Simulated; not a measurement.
The numbers below are computed, except where a source is named.
U IV, 89 electrons, occupied as [Xe] 4f14 5d10 5f3 6s1 6p6 7s1 (not the ground configuration).

Level of theory: Dirac Kohn-Sham, BLYP, spin-unpolarised, spherical densities, point nucleus; open shells are shared between the two j in proportion to 2j + 1 (a radial shooting solver on a logarithmic mesh with Libxc functionals).

Energy parts (Ry):
total: -56162.0147
kinetic: 68932.7102
electron-nucleus: -144893.3052
Hartree: 20756.6747
exchange-correlation: -958.0944

Orbitals (lengths in bohr, moments of r in powers of bohr; r(max) is where P^2 peaks):
orbital     occ.  eigenvalue (Ry)    r(max)      <r>
1s1/2          2        -8516.582  0.008110  0.01364
2s1/2          2        -1592.205   0.04851  0.05648
2p1/2          2        -1535.008   0.03463  0.04575
2p3/2          4        -1253.447   0.04357  0.05599
3s1/2          2        -403.4356    0.1369   0.1471
3p1/2          2        -377.5278    0.1268   0.1382
3p3/2          4        -312.6508    0.1446   0.1566
3d3/2          4        -271.7873    0.1112   0.1351
3d5/2          6        -258.6329    0.1159   0.1405
4s1/2          2        -104.3270    0.3049   0.3199
4p1/2          2        -92.67314    0.3009   0.3183
4p3/2          4        -75.75820    0.3354   0.3549
4d3/2          4        -57.24603    0.3232   0.3517
4d5/2          6        -54.13758    0.3331   0.3626
4f5/2          6        -29.81003    0.2834   0.3521
4f7/2          8        -29.00037    0.2877   0.3575
5s1/2          2        -24.78466    0.6339   0.6673
5p1/2          2        -20.26702    0.6525   0.6946
5p3/2          4        -16.26056    0.7245   0.7736
5d3/2          4         -9.66317    0.7836   0.8667
5d5/2          6         -9.06834    0.8073   0.8945
6s1/2          1         -5.49301     1.343    1.452
6p1/2          2         -4.15158     1.460    1.606
6p3/2          4         -3.44067     1.640    1.810
5f5/2    1.28571         -2.26027     1.041    1.346
5f7/2    1.71429         -2.19134     1.060    1.375
7s1/2          1         -1.74380     2.988    3.198

The highest occupied level is 7s1/2 at -23.726 eV. The density falls to 0.001 e/bohr^3 at r = 4.23 bohr. Summed over all electrons, <r^2> = 59.45 bohr^2, which gives a Langevin (diamagnetic) susceptibility term of -47.1 x 10^-6 cm^3/mol.

The run behind this needed 0.21 s (wall time) on one thread (processor not recorded).
